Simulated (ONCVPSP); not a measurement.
Building the ONCV potential for Cf (PBEsol, scalar-relativistic).

| Quantity | Value |
| --- | --- |
| Element | Cf (Z = 98) |
| Generator | ONCVPSP 4.0.1 |
| Type | optimised norm-conserving Vanderbilt (ONCV) |
| Functional | PBEsol |
| Relativity | scalar-relativistic |
| Frozen core | [Xe] 4f14 5d10 |
| Valence charge | 20 |
| Reference configuration | 5f10 6s2 6p6 7s2 |
| Partial waves | 6s+7s: rc 2.50 bohr, ncon 4, nbas 7, qcut 4.8 1/bohr, 2 projectors; 6p: rc 1.55 bohr, ncon 4, nbas 8, qcut 5.8 1/bohr, 2 projectors, debl 3.7 Ha; d scattering state at 0.09 Ha: rc 2.05 bohr, ncon 4, nbas 8, qcut 5.5 1/bohr, 1 projector; 5f: rc 1.10 bohr, ncon 3, nbas 6, qcut 9.2 1/bohr, 1 projector |
| Local potential | polynomial inside 0.90 bohr (lpopt 5, dvloc0 1 Ha) |
| Core correction | none |

In the d channel the program set the typed energies aside and used 0.050 Ha.

All-electron outer shells of the reference configuration (PBEsol, scalar-relativistic, ld1.x):

| shell | level (eV) | outermost node (bohr) | outermost maximum (bohr) |
| --- | --- | --- | --- |
| 6s | -56.38 | 0.69 | 1.18 |
| 6p | -24.19 | 0.79 | 1.44 |
| 5f | -4.09 | 0.38 | 0.87 |
| 7s | -4.00 | 1.56 | 3.29 |

Results:

```json
{
 "Ghost test": "ghosts flagged at negative energy: s at -395.7 eV, p at -159.9 eV, d at -85.4 eV; GHOST(+) flags only above 600 eV; a true bound ghost makes a file unfit for plane-wave use",
 "Largest excitation error": "-19 meV (all-electron minus pseudo) for 5f9 6s2 6p6 7s0, out of 4 test configurations"
}
```

Generation and tests took about 4.7 s on one core of a shared server CPU.
